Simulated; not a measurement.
Reaction (redistribution): `[SiH3]B(Cl)Cl` + `C#C[SiH](C)Cl` → `C#C[SiH]([SiH3])Cl` + `CB(Cl)Cl`

Program: an electronic-structure code. Geometries: PBE0-D4/def2-TZVP. ΔE: electronic, gas phase. CCSD(T)/CBS is the MP2 limit (def2-TZVPP, def2-QZVPP) plus CCSD(T) − MP2 in def2-TZVPP, frozen cores. Functionals use def2-TZVPP. B3LYP here is the variant with VWN-RPA as its local correlation; programs differ in this.

`[SiH3]B(Cl)Cl`:

Cartesian coordinates in Å:
```
Si -0.286 -0.370 0.775
B 0.373 0.480 -0.935
Cl -0.165 -0.152 -2.470
Cl 1.470 1.835 -0.933
H -1.771 -0.282 0.812
H 0.100 -1.807 0.776
H 0.279 0.295 1.976
```

`C#C[SiH](C)Cl`:

Cartesian coordinates in Å:
```
C 1.681 -1.993 0.245
C 0.871 -1.190 -0.145
Si -0.369 0.022 -0.701
C -0.795 1.198 0.666
Cl 0.417 1.067 -2.290
H 2.400 -2.704 0.585
H -1.555 -0.708 -1.203
H -1.530 1.930 0.325
H 0.096 1.729 1.004
H -1.215 0.649 1.513
```

`C#C[SiH]([SiH3])Cl`:

```xyz
10

C    -2.629   -0.717   -0.197
C    -1.461   -0.597   -0.477
Si    0.305   -0.357   -0.834
Si    1.289    0.907    0.868
Cl    1.232   -2.195   -0.918
H    -3.661   -0.830    0.045
H     0.438    0.269   -2.171
H     2.736    1.085    0.581
H     1.119    0.196    2.162
H     0.632    2.239    0.940
```

`CB(Cl)Cl`:

```xyz
7

C     0.705   -0.267    0.071
B    -0.752    0.237   -0.096
Cl   -1.948   -0.012    1.158
Cl   -1.248    1.122   -1.524
H     1.280    0.530    0.560
H     0.772   -1.145    0.716
H     1.191   -0.466   -0.885
```

Q: Is it downhill or uphill in electronic energy at CCSD(T)/CBS, and by how much? (An estimate is asked.)

A: the program gave: Downhill: ΔE = -17.2 kJ/mol.

Q: What do these levels give: PBE-D4, ωB97X-V, B3LYP, MP2/def2-TZVPP, HF/def2-QZVPP, HF/CBS(def2)? (Estimate.)

A: the program gave: PBE-D4 -23.4, ωB97X-V -20.1, B3LYP -20.3, MP2/def2-TZVPP -17.1, HF/def2-QZVPP -19.7, HF/CBS(def2) -19.7 kJ/mol.

Largest T1 diagnostic among the species: 0.013.

Wall-clock times of runs on species here (7 to 10 atoms): PBE-D4/def2-TZVPP single point (4 runs), 1.4 to 2.1 s each; PBE0-D4/def2-TZVPP single point (4 runs), 1.6 to 2.8 s each; wB97X-V/def2-TZVPP single point (4 runs), 4.3 to 7 s each; PBE0-D4/def2-TZVP relaxation (4 runs), 14 to 51 s each; CCSD(T)/def2-TZVPP single point (4 runs), 28 s to 1.9 min each; PBE0-D4/def2-TZVP vibrational analysis (3 runs), 52 to 96 s each. They ran on 4 threads of Arm Neoverse V1 or Arm Neoverse V2 (where recorded). Some hosts were shared, so the times are rough. The program was a development build.
